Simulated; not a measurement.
Values are calculated unless marked as measured or tabulated.
Question: These are the eigenvalues of the occupied orbitals of an atom or ion with whole-number occupations (eV). Code: a radial shooting solver on a logarithmic mesh with Libxc functionals. Model: Dirac Kohn-Sham, LB94 model potential, spin-unpolarised, spherical densities, finite nucleus; Fermi nuclear charge, rms radius of each element as measured or else 0.836 A^(1/3) + 0.57 fm.

| orbital | eigenvalue |
|---|---|
| 1s1/2 | -101495.1 |
| 2s1/2 | -22801.09 |
| 2p1/2 | -22202.54 |
| 2p3/2 | -19546.05 |
| 3s1/2 | -8955.504 |
| 3p1/2 | -8727.081 |
| 3p3/2 | -8031.608 |

Which element is it, and in what charge state? The configuration may be excited. Open shells, if any, fill j = l - 1/2 first.

Answer: Z = 85, astatine, charge +67: At67+ in [Ar]. The list shows which subshells hold electrons but not how many an open one holds; the 1s level, -3729.9 hartree, gives Z - s = 86.4 by -(Z - s)^2/2, which with screening and relativity narrows Z to a few neighbours, and the depths of the outer levels then fix element, charge and occupations together.

Time and hardware: the calculation behind this took 0.13 s (wall time) on one thread (processor not recorded).
